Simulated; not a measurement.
Reactions of CH$_{3}$AlClFO (`O[CH2][Al]([F])[Cl]`).

Program: an electronic-structure code. Geometries: PBE0-D4/def2-TZVP. ΔE: electronic, gas phase. CCSD(T)/CBS adds triple-zeta CCSD(T) − MP2 to the extrapolated MP2 energy (def2 sets, frozen cores). This one scheme is used for every species. Double bonds are as drawn, so ΔE can hold a change between cis and trans. Triplets are unrestricted, without spin–orbit coupling. For Ge outer-core shells are correlated without core-valence functions, which leaves a few kJ/mol of doubt a bond. Scalar relativity is left out up to krypton. One conformer a species, not always the lowest. Close contacts that the SMILES don't draw, and that count in the energies: Cl···Al 2.59 Å in `[OH][Al]([F])[CH2]Cl`.

(1) Order these by ΔE at CCSD(T)/CBS, lowest first. (An estimate is asked.)
A. `O[CH2][Al]([F])[Cl]` + `N=C=O` → `O=C=[N][Al]([F])[Cl]` + CH₃OH
B. `O[CH2][Al]([F])[Cl]` → `[CH2]` (triplet) + `[OH][Al]([F])[Cl]`
C. `O[CH2][Al]([F])[Cl]` + `C/C(F)=C\F` → `[F][Al]([F])[Cl]` + `C/C(=C/F)CO`
D. `O[CH2][Al]([F])[Cl]` → `[OH][Al]([F])[CH2]Cl`
E. `O[CH2][Al]([F])[Cl]` + H₂ → `O[CH2][AlH][Cl]` + H–F
F. `O[CH2][Al]([F])[Cl]` + `O[SiH2][CH2][GeH2][OH]` → `O[CH2][AlH][Cl]` + `[OH][GeH2][CH2][SiH](O)F`
G. `O[CH2][Al]([F])[Cl]` + HCl → `[F][Al]([Cl])[Cl]` + CH₃OH
H. `O[CH2][Al]([F])[Cl]` + H₂O → `O[CH2][Al]([OH])[Cl]` + H–F

Largest T1 diagnostic: 0.018, for `N=C=O`.

Results:

(1) C (-62.4 kcal/mol), G (-41.4 kcal/mol), A (-37.5 kcal/mol), D (-6.5 kcal/mol), F (+5.3 kcal/mol), H (+10.5 kcal/mol), E (+39.5 kcal/mol), B (+53.6 kcal/mol).

Wall times of runs on species here (2 to 13 atoms): PBE0-D4/def2-TZVP relaxation (19 runs), 0.15 to 80 s each on 2 to 4 threads, plus one NVIDIA H100 GPU for 2 of the runs; PBE0-D4/def2-TZVP vibrational analysis (15 runs), 0.15 s to 2.9 min each on 2 to 4 threads. They ran on various AMD EPYC, Arm Neoverse and Intel Xeon processors (where recorded). Some hosts and some GPUs were shared, so the times are rough. The program was a development build.
